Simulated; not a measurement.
Program: an electronic-structure code.

Input file:

```yaml
accuracy: low
crystal:
  lattice:
    - [5.543717, 0.0, 0.0]
    - [2.771859, 4.801, 0.0]
    - [0.0, 0.0, 20.789639]
  atoms:
    - { symbol: Pt, position: [0.0, 0.0, 0.0481009] }
    - { symbol: Pt, position: [0.5, 0.0, 0.0481009] }
    - { symbol: Pt, position: [0.0, 0.5, 0.0481009] }
    - { symbol: Pt, position: [0.5, 0.5, 0.0481009] }
    - { symbol: Pt, position: [0.1666667, 0.1666667, 0.1569634] }
    - { symbol: Pt, position: [0.6666667, 0.1666667, 0.1569634] }
    - { symbol: Pt, position: [0.1666667, 0.6666667, 0.1569634] }
    - { symbol: Pt, position: [0.6666667, 0.6666667, 0.1569634] }
    - { symbol: Pt, position: [-0.1666667, 0.3333333, 0.265826] }
    - { symbol: Pt, position: [0.3333333, 0.3333333, 0.265826] }
    - { symbol: Pt, position: [-0.1666667, 0.8333333, 0.265826] }
    - { symbol: Pt, position: [0.3333333, 0.8333333, 0.265826] }
    - { symbol: Pt, position: [0.0, 0.0, 0.3746885] }
    - { symbol: Pt, position: [0.5, 0.0, 0.3746885] }
    - { symbol: Pt, position: [0.0, 0.5, 0.3746885] }
    - { symbol: Pt, position: [0.5, 0.5, 0.3746885] }
    - { symbol: C, position: [0.7645139, -0.0114052, 0.5812343] }
    - { symbol: O, position: [0.7645139, -0.0114052, 0.6370313] }
basis:
  ecutwfc: 420.0
kpoints:
  mp_grid: { grid: [2, 2, 1] }
hamiltonian:
  xc: pbesol
  pseudopotentials: { kind: paw, paw: { folder: soft_1 } }
scf:
  occupations: { method: fermi_dirac, width: 0.1 }
  lower_state_search: "off"
  max_iter: 95
md:
  timestep: 1.5
  n_steps: 25
  ensemble: nve
  initial_velocities: zero
  seed: 584769
  initial_site_velocities:
    - { site: 16, velocity: [0.020074, 0.0, -0.055152] }
    - { site: 17, velocity: [0.020074, 0.0, -0.055152] }
  constraints: [{ sites: [0, 1, 2, 3] }]
  dt: 0.5
```

Launched with:

```bash
$ dft run input.yaml --threads 2 --pin off --max-ram 5120MiB --backend cpu --events-out ev --progress --plain --runs-dir out
```

Task: What happens when this is run?

Result: The input was rejected before any iteration.

```
Error: YAML parse error: error: line 47 column 3: unknown field `dt`, expected one of timestep, n_steps, ensemble, temperature, temperature_schedule, friction, pressure, stress_2d, fix_cell, beads, quantum_up_to, nose_hoover, initial_velocities, initial_site_velocities, seed, constraints, density_extrapolation, masses
  --> <input>:47:3
   |
45 |     - { site: 17, velocity: [0.020074, 0.0, -0.055152] }
46 |   constraints: [{ sites: [0, 1, 2, 3] }]
47 |   dt: 0.5
   |   ^ unknown field `dt`, expected one of timestep, n_steps, ensemble, temperature, temperature_schedule, friction, pressure, stress_2d, fix_cell, beads, quantum_up_to, nose_hoover, initial_velocities, initial_site_velocities, seed, constraints, density_extrapolation, masses
48 | checkpoint: { write: ck, compress: false, write_wavefunctions: fals…
```

The PBEsol dynamics run behind this (18 atoms in its input) lasted 0.02 s of wall time on 2 threads of Intel Xeon Platinum 8488C (Sapphire Rapids). The host was shared, so the time is rough. The program was a development build.
